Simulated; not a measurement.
Reactions of `C=CCN`.

Calculated with an electronic-structure code (gas phase, PBE0-D4/def2-TZVP geometries, no zero-point term in ΔE). CCSD(T)/CBS adds triple-zeta CCSD(T) − MP2 to the extrapolated MP2 energy (def2 sets, frozen cores). This one scheme is used for every species. No spin–orbit coupling; open shells (•) take unrestricted orbitals. For Se outer-core shells are correlated without core-valence functions, which leaves a few kJ/mol of doubt a bond. Scalar relativity is left out up to krypton. One conformer a species, not always the lowest.

Q: Order these by ΔE at CCSD(T)/CBS, lowest first. (Best estimate.)
A. `C=CCN` + `OBO` → `C=COBO` + CH₃NH₂
B. `C=CCN` + `[OH]`• → `C=CC[NH]`• + H₂O
C. `C=CCN` + diethylamine → `C=CCN(CC)CC` + NH₃
D. `C=CCN` + `C[SeH]` → `C[Se]CN` + ethylene
E. `C=CCN` + `FC(F)(F)S` → `C=CSC(F)(F)F` + CH₃NH₂

A: B (-0.81 eV), C (-0.28 eV), D (-0.06 eV), E (+0.06 eV), A (+0.48 eV).

Largest T1 diagnostic: 0.015, for `C=CC[NH]`•.

Wall-clock times of runs on species here: PBE0-D4/def2-TZVP vibrational analysis (11 runs), 0.8 s to 4 min each. They ran on 2 to 4 threads of various AMD EPYC, Arm Neoverse and Intel Xeon processors (where recorded). Some shared hosts; development build.
